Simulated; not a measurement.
Input (B3LYP-D3(BJ)/def2-TZVP):

Input:
```yaml
crystal:
  periodic: [false, false, false]
  atoms:
    - {symbol: C, position_ang: [-0.94149033, 0.00893853, -0.07088810]}
    - {symbol: Si, position_ang: [0.88379118, 0.16563214, -0.25592779]}
    - {symbol: H, position_ang: [-1.64865710, 0.33463987, -0.81330127]}
    - {symbol: H, position_ang: [-1.39086456, -0.42580836, 0.80943971]}
    - {symbol: H, position_ang: [1.58160660, -1.11422614, -0.32989377]}
    - {symbol: H, position_ang: [1.49898898, 1.07027542, 0.71015804]}
basis:
  gaussian:
    orbitals: def2-TZVP
hamiltonian:
  xc: b3lyp
  dispersion: d3bj
magnetization: {spin_polarized: true, initial_magnetization: 2}
relax: {f_tol: 0.002, max_steps: 150}
```

End of the output:

```
integrals: 0.02 GiB planned
617 factors; their error is unknown
mean field: 0.27 GiB planned
mean field -8977.97202252 eV, -329.9343863394 hartree, gradient 1.4e-5 eV, S^2 2.004306; 0 other end points of the search recorded, 0 dependent functions left out
the calculation of the forces begins
reference -8977.97224832 eV, -329.9343946378 hartree; 13, 11 occupied and 79, 81 virtual orbitals, 617 factors
relax step   6: F+E_penalty+E_count = -8978.13265564 eV  Δ(F+E_penalty+E_count) = -4.947e-6 eV  max|allowed force component| = 5.491e-3 eV/Å  Δτ_max = 0.0027 Å  (24 SCF iters, accepted)
these checks for a lower state are left out or cut short: starts, cluster_reference, orbital_swaps, neighbouring_geometries, increment
integrals: 0.02 GiB planned
617 factors; their error is unknown
mean field: 0.27 GiB planned
mean field -8977.97202584 eV, -329.9343864616 hartree, gradient 1.1e-5 eV, S^2 2.004307; 0 other end points of the search recorded, 0 dependent functions left out
the calculation of the forces begins
reference -8977.97225165 eV, -329.9343947599 hartree; 13, 11 occupied and 79, 81 virtual orbitals, 617 factors
relax step   7: F+E_penalty+E_count = -8978.13265680 eV  Δ(F+E_penalty+E_count) = -1.162e-6 eV  max|allowed force component| = 1.571e-3 eV/Å  Δτ_max = 0.0007 Å  (22 SCF iters, accepted)
integrals: 0.02 GiB planned
617 factors; their error is unknown
mean field: 0.27 GiB planned
mean field evaluation 64: about -8977.9719 eV, gradient 1.6e-1 eV
mean field -8977.97202584 eV, -329.9343864616 hartree, gradient 1.1e-5 eV, S^2 2.004307; 1 other end points of the search recorded, 0 dependent functions left out
the calculation of the forces begins
reference -8977.97225165 eV, -329.9343947599 hartree; 13, 11 occupied and 79, 81 virtual orbitals, 617 factors
Total energy: -8978.13288261 eV, -329.9402978390 hartree
Atom 0 at    -0.937358     0.012703    -0.078617 Å, force    -0.000643     0.000099    -0.000018 eV/Å
Atom 1 at     0.883142     0.193906    -0.315475 Å, force     0.001571     0.000019    -0.000216 eV/Å
Atom 2 at    -1.666529     0.334461    -0.812720 Å, force    -0.000188    -0.000140     0.000223 eV/Å
Atom 3 at    -1.364496    -0.429629     0.817478 Å, force    -0.000165     0.000013     0.000036 eV/Å
Atom 4 at     1.575278    -1.125606    -0.298701 Å, force    -0.000206    -0.000073    -0.000092 eV/Å
Atom 5 at     1.493338     1.053616     0.737622 Å, force    -0.000369     0.000082     0.000068 eV/Å
Dipole moment:    -0.151759    -0.011103     0.011358 e Å
```
